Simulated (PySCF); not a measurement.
## Computed properties of Al2(mu-F)2(F)4 (Al2F6), SMILES [F][Al]([F])[F].[F][Al]([F])[F] (of the two monomers; the molecule is their bridged dimer), neutral, multiplicity 1

Al2(mu-F)2(F)4 (Al₂F₆), SMILES [F][Al]([F])[F].[F][Al]([F])[F] (of the two monomers; the molecule is their bridged dimer), neutral, multiplicity 1. Geometry optimised at B3LYP-D3(BJ)/def2-SVP. The isomer is the one that the SMILES or the coordinates give; other isomers of the formula were not compared. Other conformers were not sampled. All values are computed for the isolated molecule unless a solvent is named; none is compared with measurement here.

**Structure.** The optimised structure has D2h symmetry. All 18 harmonic modes at B3LYP-D3(BJ)/def2-SVP (PySCF) are real, so it is a minimum.

**Vibrations.** The strongest infrared lines (harmonic, unscaled, degenerate partners summed) lie at 812 cm⁻¹ (322 km/mol, F 64 %, Al 36 %), 1009 cm⁻¹ (293 km/mol, Al 55 %, F 45 %), 598 cm⁻¹ (255 km/mol, Al 51 %, F 49 %). The softest mode is at 55 cm⁻¹ and the zero-point energy is 11.5 kcal/mol.

**Electronic structure.** ωB97X/def2-TZVP (PySCF) places the frontier levels at -14.55 and 0.72 eV, a gap of 15.27 eV, and gives a dipole moment of 0.00 D and a mean polarisability of 35.5 bohr³. PBE/def2-TZVP (PySCF) at the same geometry gives -9.86 and -2.28 eV, so its gap is 7.69 eV narrower. An orbital gap is neither the optical nor the fundamental gap.

**Excitations.** TDA-M06-2X/def2-SVPD (PySCF) has S1 at 9.99 eV (124 nm, f = 0.031, weak); the most intense of the 10 singlets computed lies at 10.65 eV (f = 0.23). T1 (TDA) is at 9.64 eV, 0.35 eV under S1. TDA-PBE/def2-SVPD (PySCF) puts S1 at 7.66 eV. No vertical singlet excitation falls in the visible range (under 3.1 eV).

**NMR.** GIAO shifts at PBE0/pcSseg-1 (PySCF) (non-relativistic, atoms alike by connectivity averaged): ¹⁹F from -220.3 to -202.9 ppm against CFCl3.
